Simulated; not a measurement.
Task: Coulomb parameter of the 5f shell of the berkelium ion Bk+ in the model configuration [Rn] 5f9 7s1, as a second difference U = [E(n + 0.5) + E(n - 0.5) - 2 E(n)] / (0.5)^2 with all orbitals relaxed. "Bare": the charge of the atom changes with n. "Screened": the 7s shell takes up the change at fixed total charge, which measures U(5f,5f) + U(7s,7s) - 2 U(5f,7s). Method: Dirac Kohn-Sham, PBE, spin-unpolarised, spherical densities, finite nucleus; open shells are shared between the two j in proportion to 2j + 1; Fermi nuclear charge, rms radius 5.82 fm (estimated from 0.836 A^(1/3) + 0.57 fm); computed with a radial shooting solver on a logarithmic mesh with Libxc functionals. Estimate both.

Result: U(bare) = 11.861 eV, U(screened by 7s) = 3.499 eV.

Timing: 5 timed runs behind this needed 0.19 to 0.2 s of wall time each (median 0.19 s), on one thread (processor not recorded).
